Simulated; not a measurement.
# MP2, SCS-MP2 and SOS-MP2 from spin components

System: C₃H₆NO, charge -1, singlet, geometry from GFN2-xTB (a state made from the parent by changing its charge) (a gas-phase anion, which may not be bound at this level). Level: MP2/6-311G** run with an electronic-structure code. Sums are taken with unrounded values, so a last digit can differ.

The program was given this input:
Input:
```yaml
crystal:
  periodic: [false, false, false]
  atoms:
    - {symbol: C, position_ang: [1.68678221, 0.21314574, 0.65916196]}
    - {symbol: N, position_ang: [0.86604751, 0.17831279, -0.50906483]}
    - {symbol: C, position_ang: [-0.41382193, -0.03249185, -0.40533922]}
    - {symbol: C, position_ang: [-1.05535218, -0.24901180, 1.01067018]}
    - {symbol: O, position_ang: [-1.19631131, -0.07727403, -1.37673486]}
    - {symbol: H, position_ang: [2.71967442, 0.40255005, 0.33823594]}
    - {symbol: H, position_ang: [1.41786124, 1.01337408, 1.37726262]}
    - {symbol: H, position_ang: [1.69410002, -0.73363008, 1.23528212]}
    - {symbol: H, position_ang: [-2.12635481, -0.40896430, 0.89505727]}
    - {symbol: H, position_ang: [-0.88923513, 0.62520468, 1.64312005]}
    - {symbol: H, position_ang: [-0.61353639, -1.11838423, 1.50141710]}
basis:
  gaussian:
    orbitals: 6-311G__.json
total_charge: -1
magnetization: {spin_polarized: false}
correlation: {method: mp2}
```
The basis file holds 6-311G** in the JSON format of the Basis Set Exchange.

It gave an SCF energy of -246.441814 Eh, a same-spin correlation energy of -0.208299 Eh and an opposite-spin one of -0.612768 Eh.

**Question.** Work out the MP2, SCS-MP2 (6/5 and 1/3) and SOS-MP2 (1.3 and 0) correlation and total energies.

**Answer.** MP2: -0.612768 + (-0.208299) = -0.821067 Eh, total -247.262881 Eh, as the program printed. SCS-MP2: 1.2 × (-0.612768) + (-0.208299)/3 = -0.804755 Eh, total -247.246568 Eh. SOS-MP2: 1.3 × (-0.612768) = -0.796599 Eh, total -247.238412 Eh. Opposite spins carry 75 % of the MP2 correlation; same-spin pairs are already kept apart by exchange.
